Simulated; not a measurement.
Consider the formal exchange of groups at the Al–N bond: `[AlH2][NH][AlH2]` + `CCC#CF` → `FC#[C][AlH2]` + `CC[NH][AlH2]`.

Calculated with an electronic-structure code (gas phase, PBE0-D4/def2-TZVP geometries, no zero-point term in ΔE). CCSD(T)/CBS adds triple-zeta CCSD(T) − MP2 to the extrapolated MP2 energy (def2 sets, frozen cores). DFT in def2-TZVPP. HSE06 is defined as in plane-wave codes. Each species was taken in one conformer, which may not be the lowest.

Problem. Is it downhill or uphill in electronic energy at CCSD(T)/CBS, and by how much? (An estimate is asked.)

Solution. The calculation gave: Uphill: ΔE = +75.5 kJ/mol.

Problem. What do these levels give: LDA (SPW92), r2SCAN-D4, HSE06-D4, PBE-QIDH, revPBE, r2SCAN, r2SCANh, MP2/def2-SVP, CCSD(T)/def2-SVP, MP2/def2-TZVPP, HF/def2-QZVPP, SCS-MP2/def2-QZVPP? (Best estimate.)

Solution. Computed: LDA (SPW92) 77.7, r2SCAN-D4 72.6, HSE06-D4 74.8, PBE-QIDH 77.7, revPBE 69.3, r2SCAN 72.7, r2SCANh 74.4, MP2/def2-SVP 77.3, CCSD(T)/def2-SVP 72.8, MP2/def2-TZVPP 78.0, HF/def2-QZVPP 76.8, SCS-MP2/def2-QZVPP 77.2 kJ/mol.

Largest T1 diagnostic among the species: 0.013.

From PBE to PBE0 (25 % exact exchange), in def2-TZVPP and without D4, ΔE moves by +3.6 kJ/mol. Leaving LDA and LC-ωPBE aside and taking each functional with its dispersion term where it has one, the values, not all of them listed here, spread over 11.4 kJ/mol, from revPBE-D4 to BHLYP-D4. LDA lies +5.9 kJ/mol from PBE without D4.

Wall times of runs on species here (6 to 12 atoms): revPBE-D4/def2-TZVPP single point (4 runs), 1.4 to 3.1 s each; BHLYP-D4/def2-TZVPP single point (4 runs), 2 to 5.5 s each; PBE0-D4/def2-TZVP relaxation (4 runs), 11 to 39 s each; PBE0-D4/def2-TZVP vibrational analysis (4 runs), 56 s to 3.7 min each. They ran on 2 threads of Arm Neoverse V1 or Intel Xeon at 2.8 GHz. The hosts were shared with other jobs. The program was a development build.
